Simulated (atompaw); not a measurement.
Reading a pseudo-wave (actinium (Ac))

Columns: radius, all-electron u(r) and pseudo u(r) of the 6p shell (level -20.17 eV) of actinium in the configuration [Xe] 4f14 5d10 5f0 6s2 6p6 6d1 7s2 7p0; PBE, non-relativistic, PAW (atompaw) scheme, atompaw 4.2.0.5.

| r (bohr) | all-electron | pseudo |
| --- | --- | --- |
| 0.115 | -0.2026 | 0.0095 |
| 0.231 | 0.1766 | 0.0378 |
| 0.346 | 0.2434 | 0.0830 |
| 0.462 | -0.0891 | 0.1438 |
| 0.577 | -0.3667 | 0.2162 |
| 0.692 | -0.4403 | 0.2972 |
| 0.808 | -0.3381 | 0.3839 |
| 0.923 | -0.1389 | 0.4709 |
| 1.038 | 0.0910 | 0.5549 |
| 1.154 | 0.3106 | 0.6332 |
| 1.269 | 0.4942 | 0.7011 |
| 1.385 | 0.6374 | 0.7574 |
| 1.500 | 0.7376 | 0.7992 |
| 1.615 | 0.8004 | 0.8261 |
| 1.731 | 0.8314 | 0.8378 |
| 1.846 | 0.8362 | 0.8347 |
| 1.962 | 0.8210 | 0.8180 |
| 2.077 | 0.7912 | 0.7897 |
| 2.192 | 0.7513 | 0.7519 |
| 2.308 | 0.7045 | 0.7066 |
| 2.423 | 0.6545 | 0.6571 |
| 2.538 | 0.6032 | 0.6054 |
| 2.654 | 0.5517 | 0.5531 |
| 2.769 | 0.5022 | 0.5028 |
| 2.885 | 0.4546 | 0.4547 |
| 3.000 | 0.4102 | 0.4102 |

How many radial nodes do the two functions have?

The all-electron 6p function has n − l − 1 = 4 (the table is too coarse to show those close to the nucleus); the pseudo-wave has 0, since the states of the same l below it are removed with the core.

Is the pseudo-wave norm-conserving?

No, it belongs to a PAW set: the norm inside the radius is not constrained, and the difference is carried by the augmentation charge.

Time and hardware: the atompaw run behind this needed 6.1 s (wall time) on one thread (processor not recorded).
